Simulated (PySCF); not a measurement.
Continuum solvent and chemical shifts

Numbering as in the mapped SMILES `[CH3:1][O:2][P:3](=[O:4])([O:5][CH3:6])[O:7][CH3:8]`. Each H is labelled by its parent atom.

GIAO PBE0/pcSseg-1 in PySCF 2.14.0 with density-fitted response routines on one PBE0-D3(BJ)/def2-SVP conformer, non-relativistic, equivalent nuclei averaged. Solvents enter as an IEF-PCM continuum (chloroform with ε = 4.7, methanol with ε = 32.6) around the gas-phase geometry. Shifts are referred to TMS, PH3 computed in the same medium.

In chloroform, δ in ppm: C1/C6/C8 54.2, P3 275.6, H(C1)/H(C6)/H(C8) 3.77. Dipole moment 0.99 D.

(1) How does each δ change in the more polar medium?

(2) Which nuclei move most (in ppm), and what does the model miss?

Answers

(1) 
```
            atoms                              environment  Δδ, methanol
         C1/C6/C8                methyl carbon bonded to O          +0.5
               P3                 phosphorus bonded to 4 O          +1.3
H(C1)/H(C6)/H(C8)  hydrogen on a methyl carbon bonded to O         +0.04
```

Changes are relative to chloroform. The dipole moment becomes 1.04 D in methanol.

(2) P3 (phosphorus bonded to 4 O, +1.3 ppm) in methanol. A continuum only polarises the solute; specific hydrogen bonds, the anisotropy of aromatic solvents and changes of geometry or conformer are outside it.

Cost: of two timed runs behind this (PBE0/pcSseg-1 NMR shielding; inputs of 17 atoms), the shorter took 35 s of wall time and the longer 38 s, on one thread (processor not recorded).
